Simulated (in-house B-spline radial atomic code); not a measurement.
Successive ionisation energies of darmstadtium; each step leads to the configuration of the next row (after the last: [Kr] 4d3/2(4) 4d5/2(5)). Dirac energy differences include first-order Breit, QED and recoil terms. NIST's values go from ground level to ground level; the uncertainty of those that are theory runs from under 0.1 % in few-electron ions to several per cent in heavy many-electron ones. Computed with a radial B-spline atomic code at the basis-set limit: Dirac-Hartree-Fock, jj configuration that fills j = l - 1/2 first, finite nuclei.

For ions that NIST doesn't list, the configuration is carried over from the isoelectronic series.

A number in brackets counts the electrons of a j subshell.

| ion | configuration | ionisation energy (eV) | tabulated value (eV) | tabulated kind | computed minus tabulated (eV) | highest orbital | largest mean radius (bohr) |
| --- | --- | --- | --- | --- | --- | --- | --- |
| Ds54+ | [Kr] 4d10 4f5/2(6) 4f7/2(4) | 3192.7 | - | - | - | 4f7/2 | 0.26367 |
| Ds55+ | [Kr] 4d10 4f5/2(6) 4f7/2(3) | 3284.9 | - | - | - | 4f7/2 | 0.26263 |
| Ds56+ | [Kr] 4d10 4f5/2(6) 4f7/2(2) | 3378.0 | - | - | - | 4f7/2 | 0.2616 |
| Ds57+ | [Kr] 4d10 4f5/2(6) 4f7/2(1) | 3472.2 | - | - | - | 4f7/2 | 0.26057 |
| Ds58+ | [Kr] 4d10 4f5/2(6) | 3616.6 | - | - | - | 4f5/2 | 0.25954 |
| Ds59+ | [Kr] 4d10 4f5/2(5) | 3713.8 | - | - | - | 4f5/2 | 0.25846 |
| Ds60+ | [Kr] 4d10 4f5/2(4) | 3811.9 | - | - | - | 4f5/2 | 0.25738 |
| Ds61+ | [Kr] 4d10 4f5/2(3) | 3911.1 | - | - | - | 4f5/2 | 0.25631 |
| Ds62+ | [Kr] 4d10 4f5/2(2) | 4011.2 | - | - | - | 4f5/2 | 0.25524 |
| Ds63+ | [Kr] 4d10 4f5/2(1) | 4112.4 | - | - | - | 4f5/2 | 0.25417 |
| Ds64+ | [Kr] 4d10 | 4590.4 | 4590 | tabulated theory | 0 | 4d5/2 | 0.25311 |

Timing: 12 timed runs behind this took 0.35 to 1.3 s of wall time each (median 0.68 s), on one thread (processor not recorded).
